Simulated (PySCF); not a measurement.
Isomers of C10H13N, mass 147.105 u with the commonest isotopes. Theory: PBE0-D3(BJ)/def2-SVP geometry optimisation, gas phase in PySCF 2.14.0. One conformer each, none proved a minimum here; rigid rotors.

**Question.** Order these by rotational constant C, smallest first.
A. `[CH3:1][N:2]1[CH2:3][CH2:4][CH2:5][c:6]2[cH:7][cH:8][cH:9][cH:10][c:11]21` with C1–N2–C3–C4 159°, N2–C3–C4–C5 59°, C3–C4–C5–C6 -48°, C4–C5–C6–C7 -160°
B. `[CH2:1]=[CH:2][c:3]1[cH:4][cH:5][c:6]([N:7]([CH3:8])[CH3:9])[cH:10][cH:11]1` with C1–C2–C3–C4 179°
C. `[CH2:1]=[C:2]1[CH:3]=[C:4]([N:5]2[CH2:6][CH2:7][CH2:8][CH2:9]2)[C:10]1=[CH2:11]` with C3–C4–N5–C6 178°, C1–C2–C3–C4 180°, C4–N5–C6–C7 -168°, N5–C6–C7–C8 -31°, C6–C7–C8–C9 38°
D. `[N:1]#[C:2][CH2:3][C@@H:4]1[CH2:5][C@H:6]2[CH:7]=[CH:8][C@@H:9]1[CH2:10][CH2:11]2` with C2–C3–C4–C5 48°

**Answer.** B (492.8 MHz), C (545.2 MHz), A (696.6 MHz), D (898.3 MHz).

**Question.** Order these by dipole moment, largest first.
A. `[CH2:1]=[CH:2][c:3]1[cH:4][cH:5][c:6]([N:7]([CH3:8])[CH3:9])[cH:10][cH:11]1` with C1–C2–C3–C4 179°
B. `[CH2:1]=[C:2]1[CH:3]=[C:4]([N:5]2[CH2:6][CH2:7][CH2:8][CH2:9]2)[C:10]1=[CH2:11]` with C3–C4–N5–C6 178°, C1–C2–C3–C4 180°, C4–N5–C6–C7 -168°, N5–C6–C7–C8 -31°, C6–C7–C8–C9 38°
C. `[CH3:1][N:2]1[CH2:3][CH2:4][CH2:5][c:6]2[cH:7][cH:8][cH:9][cH:10][c:11]21` with C1–N2–C3–C4 159°, N2–C3–C4–C5 59°, C3–C4–C5–C6 -48°, C4–C5–C6–C7 -160°
D. `[N:1]#[C:2][CH2:3][C@@H:4]1[CH2:5][C@H:6]2[CH:7]=[CH:8][C@@H:9]1[CH2:10][CH2:11]2` with C2–C3–C4–C5 48°

**Answer.** B (4.15 D), D (3.47 D), A (3.02 D), C (2.02 D).

**Question.** Order these by radius of gyration √(Σ m r²/M), largest first.
A. `[N:1]#[C:2][CH2:3][C@@H:4]1[CH2:5][C@H:6]2[CH:7]=[CH:8][C@@H:9]1[CH2:10][CH2:11]2` with C2–C3–C4–C5 48°
B. `[CH3:1][N:2]1[CH2:3][CH2:4][CH2:5][c:6]2[cH:7][cH:8][cH:9][cH:10][c:11]21` with C1–N2–C3–C4 159°, N2–C3–C4–C5 59°, C3–C4–C5–C6 -48°, C4–C5–C6–C7 -160°
C. `[CH2:1]=[C:2]1[CH:3]=[C:4]([N:5]2[CH2:6][CH2:7][CH2:8][CH2:9]2)[C:10]1=[CH2:11]` with C3–C4–N5–C6 178°, C1–C2–C3–C4 180°, C4–N5–C6–C7 -168°, N5–C6–C7–C8 -31°, C6–C7–C8–C9 38°
D. `[CH2:1]=[CH:2][c:3]1[cH:4][cH:5][c:6]([N:7]([CH3:8])[CH3:9])[cH:10][cH:11]1` with C1–C2–C3–C4 179° (4-dimethylaminostyrene)

**Answer.** D (2.645 Å), C (2.523 Å), B (2.236 Å), A (2.130 Å).

```json
{"SMILES": "C=C1C=C(N2CCCC2)C1=C", "point group": "C1", "Ia (u·Å²)": "181.33", "Ib (u·Å²)": "764.69", "Ic (u·Å²)": "926.92", "κ": "-0.90", "μa (D)": "4.14", "μb (D)": "0.27", "μc (D)": "0.02"}
{"SMILES": "CN1CCCc2ccccc21", "point group": "C1", "Ia (u·Å²)": "279.10", "Ib (u·Å²)": "466.72", "Ic (u·Å²)": "725.46", "κ": "-0.31", "μa (D)": "2.00", "μb (D)": "0.21", "μc (D)": "0.20"}
{"SMILES": "N#CC[C@@H]1C[C@H]2C=C[C@@H]1CC2", "point group": "C1", "Ia (u·Å²)": "245.46", "Ib (u·Å²)": "526.43", "Ic (u·Å²)": "562.58", "κ": "-0.89", "μa (D)": "2.08", "μb (D)": "2.77", "μc (D)": "0.22"}
{"SMILES": "C=Cc1ccc(N(C)C)cc1", "point group": "near Cs", "Ia (u·Å²)": "156.46", "Ib (u·Å²)": "875.58", "Ic (u·Å²)": "1025.50", "κ": "-0.94", "μa (D)": "3.02", "μb (D)": "0.11", "μc (D)": "0.06"}
```

Cost: 4 timed runs behind this (PBE0-D3(BJ)/def2-SVP geometry optimisation; inputs of 24 atoms) took 2.7 to 6.8 min of wall time each, on 1 to 2 threads of various AMD EPYC and Arm Neoverse processors (where recorded). Some hosts were shared with other jobs.
